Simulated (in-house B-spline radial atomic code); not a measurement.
Whole-atom quantities along the 24-electron series, configuration 1s2 2s2 2p6 3s2 3p6 3d3/2(4) 3d5/2(2). Breit and QED terms are first order and not part of the total energy; the density at the nucleus is averaged over the nuclear charge. Computed with a B-spline radial code for spherical atoms: Dirac-Hartree-Fock, jj configuration that fills j = l - 1/2 first, finite nuclei.

```tsv
ion	Z	E/Z² (Eh)	Σ<r²> (bohr²)	n(0)/Z³ (bohr⁻³)	Lamb diamagnetic shielding (ppm)	repulsion over attraction	Breit energy (eV)	self-energy (eV)	vacuum polarisation (eV)
At61+	85	-2.676	0.41223	5.0694	9406.35	0.053151	678.51	654	-139.04
Rn62+	86	-2.6863	0.39994	5.2384	9576.23	0.052413	706.25	686.06	-147.98
Fr63+	87	?	?	?	?	?	?	?	?
Ra64+	88	?	?	?	?	?	?	?	?
Ac65+	89	?	?	?	?	?	?	?	?
Th66+	90	-2.729	0.35539	6.2694	10288.6	0.049566	826.31	829.14	-190.28
Pa67+	91	-2.74	0.34529	6.6346	10475.8	0.048878	858.75	869	-202.78
U68+	92	-2.751	0.33557	6.8626	10665.3	0.048205	892.09	910.62	-215.64
Np69+	93	-2.7623	0.32619	7.2933	10860.5	0.047534	926.61	954.22	-229.89
Pu70+	94	-2.7736	0.31716	7.5524	11057.8	0.04688	962.06	999.79	-244.46
Am71+	95	-2.7851	0.30845	7.9366	11260.5	0.046229	998.7	1047.47	-260.31
Cm72+	96	-2.7969	0.30004	8.4346	11468.6	0.045583	1036.55	1097.34	-277.53
Bk73+	97	-2.8088	0.29193	8.8863	11680.7	0.044947	1075.54	1149.43	-295.63
Cf74+	98	-2.8209	0.28409	9.3387	11897.5	0.044319	1115.73	1203.82	-314.84
```

(1) Fill in the row of Fr63+.

(2) Fill in the row of Ra64+.

(3) Fill in the row of Ac65+.

(4) With what power of Z does the column «Breit energy (eV)» change over this range?

Answers

(1) E/Z² (Eh): -2.6968; Σ<r²> (bohr²): 0.38814; n(0)/Z³ (bohr⁻³): 5.4844; Lamb diamagnetic shielding (ppm): 9749.6; repulsion over attraction: 0.051685; Breit energy (eV): 734.89; self-energy (eV): 719.54; vacuum polarisation (eV): -157.62.

(2) E/Z² (Eh): -2.7074; Σ<r²> (bohr²): 0.37679; n(0)/Z³ (bohr⁻³): 5.7337; Lamb diamagnetic shielding (ppm): 9925.99; repulsion over attraction: 0.050968; Breit energy (eV): 764.43; self-energy (eV): 754.5; vacuum polarisation (eV): -167.85.

(3) E/Z² (Eh): -2.7182; Σ<r²> (bohr²): 0.36589; n(0)/Z³ (bohr⁻³): 6.0401; Lamb diamagnetic shielding (ppm): 10106; repulsion over attraction: 0.05026; Breit energy (eV): 794.92; self-energy (eV): 791.02; vacuum polarisation (eV): -178.83.

(4) A fit of the logarithm of its size against log Z from Z = 85 to 98 has slope 3.49.

Cost: 14 timed runs behind this needed 0.23 to 0.38 s of wall time each (median 0.35 s), on one thread (processor not recorded).
